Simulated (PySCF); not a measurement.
Se(Cl)(SiH3) (ClH₃SeSi), SMILES [SiH3][Se]Cl. Atoms are numbered in the order given.

```xyz
6

Se     0.7774     0.0868     0.0000
Cl    -0.8375     1.5840     0.0000
Si    -0.6701    -1.6904     0.0000
H      0.2272    -2.8842     0.0000
H     -1.5192    -1.6643    -1.2231
H     -1.5192    -1.6643     1.2231
```

Geometry optimised at PBE0-D3(BJ)/def2-SVP.

Level of theory: PBE/def2-TZVPD (PySCF).

Mulliken values depend strongly on the basis, most of all with diffuse functions as here. ESP charges are fitted to the potential on shells at 1.4 to 2.0 van der Waals radii. Atomic charges (e):

| atom | Mulliken | ESP fit | IAO | meta-Löwdin |
|---|---|---|---|---|
| Se1 | 0.02 | 0.01 | 0.03 | 0.05 |
| Cl2 | -0.21 | -0.09 | -0.21 | -0.21 |
| Si3 | 0.19 | -0.03 | 0.45 | 0.35 |
| H4 | -0.02 | 0.06 | -0.09 | -0.06 |
| H5 | 0.01 | 0.02 | -0.09 | -0.07 |
| H6 | 0.01 | 0.02 | -0.09 | -0.07 |
